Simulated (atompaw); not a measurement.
**Building the PAW (atompaw) potential for molybdenum (PBEsol, scalar-relativistic).**

atompaw 4.2.0.5 was run on this input:

```
Mo 42
GGA-PBESOL scalarrelativistic loggrid 1500 logderivrange -7 5 301
5 5 4 0 0 0
5 1 0
4 2 4
0 0 0
c
c
c
v
v
c
c
v
v
c
v
2
1.90 1.65 1.75 1.40
n
n
y
4.55
n
bloechl sinc
bessel
PWSCFOUT
UPFDX 0.0125d0 UPFXMIN -7.d0 UPFZMESH 42.d0
END
```

Command:

```bash
atompaw < Mo.input > Mo.log
```

Output (summary file):

```
Completed calculations for Mo (AE)

 Exchange-correlation type: GGA, Perdew-Burke-Ernzerhof modified (PBEsol)

 Radial integration grid is logarithmic
 r0 =   2.0453037E-04 h =   8.5902757E-03   n =      1500 rmax =   8.0000000E+01

 Scalar relativistic calculation

 AEatom converged in  35 iterations
   nz     =  42.00
   delta  =       5.474407378663E-16

 All Electron Orbital energies:
  n  l      occupancy      energy
  1  0      2.0000000E+00 -1.4562342E+03
  2  0      2.0000000E+00 -2.0587492E+02
  3  0      2.0000000E+00 -3.5201913E+01
  4  0      2.0000000E+00 -4.9275768E+00
  5  0      2.0000000E+00 -3.6118353E-01
  2  1      6.0000000E+00 -1.8410814E+02
  3  1      6.0000000E+00 -2.8070786E+01
  4  1      6.0000000E+00 -3.0174419E+00
  5  1      0.0000000E+00 -1.0403119E-01
  3  2      1.0000000E+01 -1.6460386E+01
  4  2      4.0000000E+00 -4.1623700E-01

 Total energy
   Total                    :    -8092.86191278680417

 ---
 Completed calculations for Mo (SC)

 Exchange-correlation type: GGA, Perdew-Burke-Ernzerhof modified (PBEsol)

 Radial integration grid is logarithmic
 r0 =   2.0453037E-04 h =   8.5902757E-03   n =      1500 rmax =   8.0000000E+01

 Scalar relativistic calculation

 SCatom converged in   4 iterations
   nz     =  42.00
   delta  =       7.759571677093E-17

 Valence Electron Orbital energies:
  n  l      occupancy      energy
   4  0      2.0000000E+00 -4.9275768E+00
   5  0      2.0000000E+00 -3.6118353E-01
   4  1      6.0000000E+00 -3.0174419E+00
   5  1      0.0000000E+00 -1.0403119E-01
   4  2      4.0000000E+00 -4.1623700E-01

 Total energy
   Total                    :    -8092.86191276684076
   Valence                  :     -358.68122211390369

 PAW parameters:
       lmax =            2
         rc =    1.9062767211501774
        irc =         1065
   rc_shape =    1.6614517351398801
    rc_vloc =    1.7644356134583645
    rc_core =    1.4112201659089740
   Vloc: truncated form - Vps(r)=A.sin(qr)/r for r<rc
   Projector type: Bloechl + Gram-Schmidt ortho.
   Sinc^2 compensation charge shape zeroed at   1.6615E+00

 Number of basis functions     6
 No.   n  nodes  l      Energy         Cp coeff         Occ
  1    4    3    0   -0.4927577E+01  0.3293083E+01  0.2000000E+01
  2    5    4    0   -0.3611835E+00 -0.7016126E+00  0.2000000E+01
  3    4    2    1   -0.3017442E+01  0.7379453E+01  0.6000000E+01
  4    5    3    1   -0.1040312E+00  0.6156935E+01  0.0000000E+00
  5    4    1    2   -0.4162370E+00  0.9986360E+01  0.4000000E+01
  6  999    2    2    0.4550000E+01  0.1117067E+02  0.0000000E+00

 Eigenvalues of overlap operator (in the basis of projectors):
    1        3.06983129E-01
    2        7.28275938E-01
    3        9.00752395E-01
    4        3.07528408E+00
    5        4.11695145E+00
    6        1.31738138E+01

 Orbital leakage outside PAW augmentation regions
   orb  is_core?  %out_of_sphere
   1 0    T           0.00
   2 0    T           0.00
   3 0    T           0.00
   4 0    F           3.36
   5 0    F          92.41
   2 1    T          -0.00
   3 1    T           0.00
   4 1    F           7.90
   5 1    F          97.30
   3 2    T           0.00
   4 2    F          39.47

 Summary of PAW energies
   Total valence energy     :   -358.68122598592765
   Smooth energy            :    106.68908176076934
   One center               :   -465.37030774669699
   Smooth kinetic           :     50.29490163981073
   Vloc energy              :     42.78158923678075
   Smooth exch-corr         :    -19.18628062223365
   One-center xc            :   -223.04198190827739
```

The run took about 5.8 s on one core of a shared server CPU.
